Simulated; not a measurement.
`C[SiH2][SiH](C)F` + `[SH][GeH3]` → `C[S][GeH3]` + `C[SiH2][SiH2]F`  (substitution at a C–Si bond)

Program: an electronic-structure code. Geometries: PBE0-D4/def2-TZVP. ΔE: electronic, gas phase. CCSD(T)/CBS adds triple-zeta CCSD(T) − MP2 to the extrapolated MP2 energy (def2 sets, frozen cores). DFT in def2-TZVPP. B3LYP here is the variant with VWN-RPA as its local correlation; programs differ in this. HSE06 is defined as in plane-wave codes. For Ge outer-core shells are correlated without core-valence functions, which leaves a few kJ/mol of doubt a bond. Scalar relativity is left out up to krypton. One conformer a species, not always the lowest.

```csv
level,ΔE (kJ/mol),difference from CCSD(T)/CBS
LDA (SPW92),64.3,2.8
PBE-D4,60.7,-0.8
revPBE-D4,58.1,-3.4
BLYP-D4,58.5,-3.0
r2SCAN-D4,64.8,3.3
B97M-V,66.2,4.7
PBE0-D4,62.7,1.2
B3LYP-D4,60.9,-0.6
r2SCANh-D4,65.1,3.6
r2SCAN0-D4,65.4,3.9
HSE06-D4,62.6,1.1
CAM-B3LYP-D4,63.4,1.9
ωB97X-V,61.5,0.0
ωB97M-V,64.5,3.0
PBE-QIDH,63.3,1.8
PBE,60.7,-0.8
revPBE,59.5,-2.0
BLYP,58.9,-2.6
r2SCAN,64.6,3.1
PBE0,62.5,1.0
B3LYP,61.0,-0.5
r2SCANh,64.8,3.3
r2SCAN0,65.1,3.6
HSE06,62.4,0.9
CAM-B3LYP,63.2,1.7
LC-ωPBE,65.1,3.6
RPA@PBE/def2-TZVPP,59.0,-2.5
HF/def2-SVP,64.4,2.9
MP2/def2-SVP,63.4,1.9
CCSD/def2-SVP,62.9,1.4
CCSD(T)/def2-SVP,61.9,0.4
HF/def2-TZVPP,59.9,-1.6
MP2/def2-TZVPP,62.6,1.1
SCS-MP2/def2-TZVPP,59.8,-1.7
CCSD/def2-TZVPP,63.7,2.2
HF/def2-QZVPP,60.0,-1.5
SCS-MP2/def2-QZVPP,59.1,-2.4
HF/CBS(def2),60.0,-1.5
MP2/CBS(def2),61.0,-0.5
CCSD/CBS(def2),62.2,0.7
CCSD(T)/CBS,61.5,0
```

Largest T1 diagnostic among the species: 0.012.

From BLYP to BHLYP (50 % exact exchange), in def2-TZVPP and without D4, ΔE moves by +3.4 kJ/mol. Leaving LDA and LC-ωPBE aside and taking each functional with its dispersion term where it has one, the values spread over 8.1 kJ/mol, from revPBE-D4 to B97M-V. LDA lies +3.7 kJ/mol from PBE without D4.

CCSD(T)/CBS has its own doubt, a few kJ/mol and more with outer-core shells, so smaller differences from it don't rank the levels.

Wall-clock times of runs on species here (6 to 14 atoms): revPBE-D4/def2-TZVPP single point (4 runs), 1.2 to 1.6 s each on 2 to 4 threads; LC-wPBE/def2-TZVPP single point (2 runs), 1.8 to 2.3 s each on 4 threads; CCSD(T)/def2-SVP single point (4 runs), 1.1 to 3.3 s each on 2 to 4 threads; r2SCAN0-D4/def2-TZVPP single point (4 runs), 2.9 to 3.5 s each on 2 to 4 threads; wB97M-V/def2-TZVPP single point (4 runs), 6.5 to 8 s each on 2 to 4 threads; PBE0-D4/def2-TZVP vibrational analysis (4 runs), 33 s to 1.8 min each on 2 to 4 threads. They ran on AMD EPYC 7B13 or AMD EPYC 9R45 (where recorded). Some hosts were shared, and the program was a development build.
